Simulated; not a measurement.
Program: an electronic-structure code.

Input file:

```yaml
crystal:
  lattice:
    - [7.53, 0.0, 0.0]
    - [-3.765, 6.521171, 0.0]
    - [0.0, 0.0, 13.0]
  atoms:
    - { symbol: B, position: [-0.00214586, -0.00231335, 0.06837198] }
    - { symbol: "N", position: [0.22116086, 0.10955056, 0.07211774] }
    - { symbol: B, position: [-0.0021558, 0.33164186, 0.06834109] }
    - { symbol: "N", position: [0.22115196, 0.44309025, 0.07212028] }
    - { symbol: B, position: [-0.00101287, 0.66522168, 0.09585058] }
    - { symbol: "N", position: [0.22414656, 0.77781193, 0.07257375] }
    - { symbol: B, position: [0.3325988, -0.00231849, 0.06837988] }
    - { symbol: "N", position: [0.5546492, 0.10958974, 0.06430775] }
    - { symbol: B, position: [0.33233782, 0.33191145, 0.07169486] }
    - { symbol: "N", position: [0.55470343, 0.44309724, 0.07212186] }
    - { symbol: B, position: [0.33260219, 0.66640048, 0.06838915] }
    - { symbol: "N", position: [0.55465364, 0.77654517, 0.06431597] }
    - { symbol: B, position: [0.6656711, -0.00142231, 0.06346979] }
    - { symbol: "N", position: [0.88770556, 0.10959088, 0.06429914] }
    - { symbol: B, position: [0.66655633, 0.33164168, 0.06835098] }
    - { symbol: "N", position: [0.88642263, 0.4400902, 0.07248821] }
    - { symbol: B, position: [0.66656681, 0.66640706, 0.06836631] }
    - { symbol: "N", position: [0.88643828, 0.77782076, 0.07254238] }
    - { symbol: "N", position: [-0.00122974, 0.66493225, 0.22976716] }
    - { symbol: H, position: [-0.14965886, 0.59221478, 0.25598853] }
    - { symbol: H, position: [0.07129444, 0.58907848, 0.25605529] }
    - { symbol: H, position: [0.07443541, 0.81317921, 0.2562415] }
basis:
  ecutwfc: 420.0
kpoints:
  mp_grid: { grid: [2, 2, 1] }
hamiltonian:
  xc: lda
scf:
  occupations: { method: gaussian, width: 0.05 }
  lower_state_search: "off"
  max_iter: 51
neb:
  images: 0
  f_tol: 0.05
  initial_path: idpp
  max_iterations: 8
  final_atoms:
    - { symbol: B, position: [-0.00099557, -0.00142231, 0.06346979] }
    - { symbol: "N", position: [0.22103889, 0.10959088, 0.06429914] }
    - { symbol: B, position: [-0.00011034, 0.33164168, 0.06835098] }
    - { symbol: "N", position: [0.21975596, 0.4400902, 0.07248821] }
    - { symbol: B, position: [-9.986e-05, 0.66640706, 0.06836631] }
    - { symbol: "N", position: [0.21977161, 0.77782076, 0.07254238] }
    - { symbol: B, position: [0.33118747, -0.00231335, 0.06837198] }
    - { symbol: "N", position: [0.55449419, 0.10955056, 0.07211774] }
    - { symbol: B, position: [0.33117753, 0.33164186, 0.06834109] }
    - { symbol: "N", position: [0.55448529, 0.44309025, 0.07212028] }
    - { symbol: B, position: [0.33232046, 0.66522168, 0.09585058] }
    - { symbol: "N", position: [0.55747989, 0.77781193, 0.07257375] }
    - { symbol: B, position: [0.66593213, -0.00231849, 0.06837988] }
    - { symbol: "N", position: [0.88798253, 0.10958974, 0.06430775] }
    - { symbol: B, position: [0.66567115, 0.33191145, 0.07169486] }
    - { symbol: "N", position: [0.88803676, 0.44309724, 0.07212186] }
    - { symbol: B, position: [0.66593552, 0.66640048, 0.06838915] }
    - { symbol: "N", position: [0.88798697, 0.77654517, 0.06431597] }
    - { symbol: "N", position: [0.33210359, 0.66493225, 0.22976716] }
    - { symbol: H, position: [0.18367447, 0.59221478, 0.25598853] }
    - { symbol: H, position: [0.40462777, 0.58907848, 0.25605529] }
    - { symbol: H, position: [0.40776874, 0.81317921, 0.2562415] }
  order_check: true
```

Launched with:

```bash
$ dft run input.yaml --threads 1 --pin off --max-ram 3072MiB --backend cpu --events-out ev --progress --plain --runs-dir out
```

Q: What happens when this is run?

A: The program refused the input.

```
Error: invalid value for `neb.images`: must be ≥ 1; got 0
```

Run time: the LDA path search behind this (22 atoms in its input) lasted 0.02 s of wall time on one thread of Arm Neoverse V1. The host was shared, so the time is rough. The program was a development build.
